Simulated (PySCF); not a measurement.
Species: SnHEt3, C6H16Sn.
Bonds: Sn1–C3, Sn1–C10, Sn1–C17, C3–C4, C10–C11, C17–C18. Hydrogens: H2 on Sn1; H5, H6 on C3; H7, H8, H9 on C4; H12, H13 on C10; H14, H15, H16 on C11; H19, H20 on C17; H21, H22, H23 on C18.

Method: PBE0-D3(BJ)/def2-SVP geometry optimisation, gas phase, def2 core potentials past Kr in PySCF.

Task: What internal coordinates does the optimisation give?

Result: 
| bond | length (pm) |
| --- | --- |
| Sn1–H2 | 173.1 |
| Sn1–C3, Sn1–C10, Sn1–C17 | 216.8 |
| C3–C4, C10–C11, C17–C18 | 152.3 |
| C3–H5 and 5 like bonds | 110.2 |
| C4–H7 and 8 like bonds | 110.2 |

Bonds in one row agree within 1 pm and their mean is given. A selection of angles:
| angle | degrees |
| --- | --- |
| H2–Sn1–C3 | 108.7 |
| C3–Sn1–C10 | 110.2 |
| Sn1–C3–C4 | 113.7 |
| Sn1–C3–H5 | 107.3 |
| C4–C3–H5 | 111.0 |
| H5–C3–H6 | 106.4 |
| C3–C4–H7 | 111.9 |
| H7–C4–H8 | 107.1 |

Dihedral angles: C10–Sn1–C3–C4 178° (antiperiplanar); C3–Sn1–C10–C11 -59° (synclinal); C3–Sn1–C17–C18 177° (antiperiplanar). The mirror-image conformer, all signs reversed, is as good.

Sn1 (tin bonded to 3 C and H) is tetrahedral (angles from 108.5° to 110.3°). All 3 C–C bonds measure 1.523 Å. All 3 C–Sn bonds measure 2.168 Å.

Point group: C3 (tolerance 0.08 Å). PBE0-D3(BJ)/def2-SVP frequencies: not computed here. The numbers are those of one conformer.

Run time: the PBE0-D3(BJ)/def2-SVP geometry optimisation behind this (23 atoms in its input) took 2.6 min of wall time on one thread of Arm Neoverse V1, with a peak memory of 0.81 GiB. The host was shared with other jobs, which can slow a run.
